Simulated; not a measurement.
Reaction (substitution at a C–Si bond): `O=C[SiH2][SiH2]F` + `N=C(N)O` → `N/C(O)=N\C=O` + `F[SiH2][SiH3]`

Isolated molecules relaxed with PBE0-D4/def2-TZVP; ΔE leaves out vibrations. CCSD(T)/CBS is the MP2 limit (def2-TZVPP, def2-QZVPP) plus CCSD(T) − MP2 in def2-TZVPP, frozen cores. Functionals use def2-TZVPP. B3LYP here is the variant with VWN-RPA as its local correlation; programs differ in this. One conformer a species, not always the lowest.

Is it downhill or uphill in electronic energy at CCSD(T)/CBS, and by how much? (An estimate is asked.)

The program gave: Downhill: ΔE = -18.7 kcal/mol.

What do these levels give: PBE-D4, r2SCAN-D4, B3LYP-D4, ωB97X-V, ωB97M-V, B2PLYP, PBE, r2SCAN, HF/def2-TZVPP, CCSD/def2-TZVPP, HF/def2-QZVPP, MP2/CBS(def2)? (An estimate is asked.)

The program gave: PBE-D4 -22.5, r2SCAN-D4 -23.4, B3LYP-D4 -21.3, ωB97X-V -21.3, ωB97M-V -20.4, B2PLYP -21.0, PBE -22.4, r2SCAN -23.4, HF/def2-TZVPP -21.1, CCSD/def2-TZVPP -18.7, HF/def2-QZVPP -20.8, MP2/CBS(def2) -19.7 kcal/mol.

Largest T1 diagnostic among the species: 0.016.

Wall times of runs on species here (8 to 10 atoms): PBE-D4/def2-TZVPP single point (4 runs), 1.4 to 2.4 s each; CCSD(T)/def2-TZVPP single point (4 runs), 13 s to 3.1 min each. They ran on 2 to 4 threads of Arm Neoverse V1 or Arm Neoverse V2 (where recorded). Some hosts were shared with other jobs. The program was a development build.
